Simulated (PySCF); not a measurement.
A run with a changed setting

The sound run of [WO3(CN)]− (singlet) uses PySCF 2.14.0, RKS PBE, W def2-SVP with ECP60, O def2-SVP, C def2-SVP, N def2-SVP; non-relativistic Hamiltonian with scalar-relativistic core potentials where named; density fitting; no spin-orbit coupling, grid (50, 194), threshold 1e-8 and 55 cycles at the relaxed geometry. This run, with dm0 from free metal ions and neutral atoms, differs:

```python
mol = gto.M(atom='''
W      0.10940    -0.10940     0.10940
O      1.11055     0.93855     1.11055
O     -0.93855    -1.11055     1.11055
O      1.11055    -1.11055    -0.93855
C     -1.13642     1.13642    -1.13642
N     -1.81651     1.81651    -1.81651''',
    basis={'W': 'def2-SVP', 'O': 'def2-SVP', 'C': 'def2-SVP', 'N': 'def2-SVP'},
    ecp={'W': 'def2-SVP'},
    charge=-1, spin=1)
mf = dft.UKS(mol, xc='PBE')
mf.grids.atom_grid = (50, 194)
mf = mf.density_fit()  # fitting sets: W def2-universal-JKFIT, O def2-universal-JKFIT, C def2-universal-JKFIT, N def2-universal-JKFIT
mf.conv_tol = 1e-08; mf.max_cycle = 68
mf.kernel(dm0)
```

Q: What was changed, and how did it end?

A: The spin was changed. The program refused it. The cycle limit differs too. These settings are unsound on purpose: the numbers aren't the compound's.
```
RuntimeError: Electron number 52 and spin 1 are not consistent
Note mol.spin = 2S = Nalpha - Nbeta, not 2S+1
```

Run from Python with OMP_NUM_THREADS=2; the lines above give its settings.

One of the runs behind this, made with PySCF (6 atoms in its input), needed 63 s (wall time) on 2 threads of Intel Xeon at 2.7 GHz. The host was shared with other jobs, which can slow a run.
